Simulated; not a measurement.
Saddle point of CH$_{10}$AsNSi, closed shell (CH₇NSi ([CH3][NH][SiH3]) + AsH₃ → SiAsH₅ ([SiH3][AsH2]) + CH₅N ([CH3][NH2]); bonds formed: Si1–As8, N2–H7; bonds broken: Si1–N2, H7–As8), PBE0-D4/def2-TZVP structure:

Si1  (-0.090, 0.032, 1.588)
N2  (0.544, -0.590, -0.033)
C3  (-0.424, -1.380, -0.811)
H4  (0.879, 0.939, 2.226)
H5  (-1.496, 0.456, 1.489)
H6  (-0.063, -1.272, 2.327)
H7  (0.632, 0.422, -0.472)
As8  (0.002, 2.493, -0.439)
H9  (1.440, -1.068, 0.056)
H10  (-1.244, -0.712, -1.083)
H11  (-0.807, -2.215, -0.224)
H12  (0.042, -1.754, -1.722)
H13  (-0.747, 2.087, -1.710)
H14  (1.332, 2.562, -1.192)
(Å)

Energies are electronic, without zero-point energy. Barriers and step energies count from the start structure reached by relaxing down the imaginary mode; all methods use the PBE0-D4 structures, on which another method's saddle can fall below an end. Basis: def2-TZVPP, with def2-QZVPP for the basis limit; cores frozen in the correlated methods. Filled d shells of the heavier atoms are correlated. The def2 sets are not built for correlating such inner shells, so the correlated values are less sure here. B3LYP uses VWN-RPA correlation. Extrapolation: Hartree–Fock as exp(−7.88 √X), correlation as X^−2.97.

```
      method  barrier (kcal/mol)  step energy (kcal/mol)
       SPW92               17.91                   -1.73
      PBE-D4               23.58                   -1.98
     BLYP-D4               27.61                    0.77
   r2SCAN-D4               26.85                    0.03
      B97M-V               32.96                    1.14
     PBE0-D4               26.11                   -1.28
    B3LYP-D4               29.55                    1.22
  r2SCAN0-D4               28.01                    0.15
    BHLYP-D4               32.46                    1.89
CAM-B3LYP-D4               31.83                    2.70
     wB97X-V               31.81                    1.11
     wB97M-V               29.83                    0.86
      B2PLYP                   ?                    2.07
    PBE-QIDH               28.56                    0.07
  RPA on PBE                   ?                    2.04
          HF                   ?                    5.35
         MP2               29.50                    1.15
        CCSD               33.31                    1.83
     CCSD(T)               31.21                    1.15
```

Task: Fill in the withheld barriers. (To be estimated.)

Result: By the calculation: HF 41.76; RPA on PBE 33.33; B2PLYP 31.17 kcal/mol. Each is the energy of the saddle less that of the start structure, by the same method.

For comparison, the barrier by CCSD(T) at an estimated basis limit (MP2 extrapolated from triple and quadruple zeta, plus CCSD(T) − MP2 in triple zeta) is 29.09 kcal/mol.

No T1 diagnostic of these runs exceeds 0.012.

Labels in which every atom is bracketed show which atoms are joined, not bond orders.

For scale, one of the runs: CCSD(T)/def2-TZVPP, 292 basis functions, launched by `dft run in.yaml --threads 8 --pin off --events-out ev --progress --plain --max-ram 19148MiB`. The run took 4 min on 8 CPU threads of an Arm Neoverse V1 (shared host), with 8.8 GiB of host memory at its peak.
